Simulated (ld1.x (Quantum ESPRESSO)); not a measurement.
# actinium (Ac): one change to a TM potential, before and after

* Element: actinium (Ac)
* Generator: ld1.x (Quantum ESPRESSO) 7.5
* Type: norm-conserving Troullier–Martins (Kleinman–Bylander form)
* Functional: PBE
* Relativity: scalar-relativistic
* Frozen core: [Rn]
* Valence charge: 3
* Reference configuration: 6d1.5 7s1.5 7p0
* Partial waves: 7s (bound): rc 3.10 bohr; 7p (bound, empty): rc 4.15 bohr; 6d (bound): rc 2.70 bohr; 5f channel at 0.45 Ry: rc 4.05 bohr
* Local potential: all-electron potential smoothed inside 3.00 bohr (lloc = -1)
* Core correction: a·sin(br)/r model core inside 2.25 bohr

All-electron outer shells of the reference configuration (PBE, scalar-relativistic, ld1.x):

```tsv
shell	level (eV)	outermost node (bohr)	outermost maximum (bohr)
6s	-40.16	0.84	1.45
6p	-19.74	0.95	1.75
7s	-3.78	1.90	3.76
6d	-2.03	1.17	2.68
7p	-1.12	2.41	5.33
```

Change: wave 6d (bound): rc 2.70 bohr becomes 6d (bound): rc 2.10 bohr.

Cutoffs: the cutoffs (Ry, on a coarse ladder) from which the occupation-weighted sum of valence levels, in a spherical-Bessel basis at the reference potential, stays within 10 and 1 mRy of its value at 400 Ry; they do not see the model core or the augmentation charge, which bear on the density cutoff. Errors are all-electron minus pseudo energies relative to the spin-unpolarised reference configuration.

Problem. Predict the effect on cutoff, ghosts and configuration errors.

Solution. The potential gets harder (8 Ry and 15 Ry → 15 Ry and 35 Ry); both files keep a bound ghost (f, p, s); the errors of the 6 common tests hardly move. A smaller radius makes the pseudo-wave follow the all-electron one further in, where it bends more sharply, so more plane waves are needed.

```tsv
quantity	base	changed
cutoff, loose	8 Ry	15 Ry
cutoff, tight	15 Ry	35 Ry
loose cutoff by channel (10 mRy a level)	s 6 Ry, d 6 Ry	s 6 Ry, d 8 Ry
bound ghosts	s, f, p	s, f, p
tests counted (converged, no solver errors)	6 of 7	6 of 7
error for 6d1 7s2 7p0, meV [ΔE -0.86 eV]	-3.4	-3.4
error for 6d1 7s1 7p0, meV [ΔE 5.40 eV]	-16	-16
error for 6d1 7s0 7p0, meV [ΔE 16.65 eV]	-92	-91
error for 6d2 7s0 7p0, meV [ΔE 6.70 eV]	-19	-20
error for 6d1 7s1.5 7p0, meV [ΔE 1.68 eV]	-5.9	-5.9
error for 6d1 7s1 7p1, meV [ΔE 1.98 eV]	-27	-27
s: phases at 4.50 bohr within 0.05 rad from the reference energy up to (Ry; the scan ends near 5)	0.9	0.9
p: phases at 4.50 bohr within 0.05 rad from the reference energy up to (Ry; the scan ends near 5)	1.4	1.4
d: phases at 4.50 bohr within 0.05 rad from the reference energy up to (Ry; the scan ends near 5)	1.0	0.9
f: phases at 4.50 bohr within 0.05 rad from the reference energy up to (Ry; the scan ends near 5)	0.6	0.6
```

Base: Tests not counted: 6d1 7s0 7p1 (solver errors, printed error -2.0 eV). These tests converged, but a pseudo level misses the all-electron one widely, so the file describes the atom poorly there or has found another state: 6d1 7s0 7p0: empty 7p by 2.7 eV. Changed file: Tests not counted: 6d1 7s0 7p1 (solver errors, printed error -2.0 eV). A true bound ghost makes a file unfit for plane-wave use even where its test errors are small: the radial tests pick states by their node count and pass the ghost by. Where a test does run into it, the solver fails or the error is huge.

Of two timed runs behind this, the shorter took 2.3 s of wall time and the longer 3.3 s, on one thread (processor not recorded).
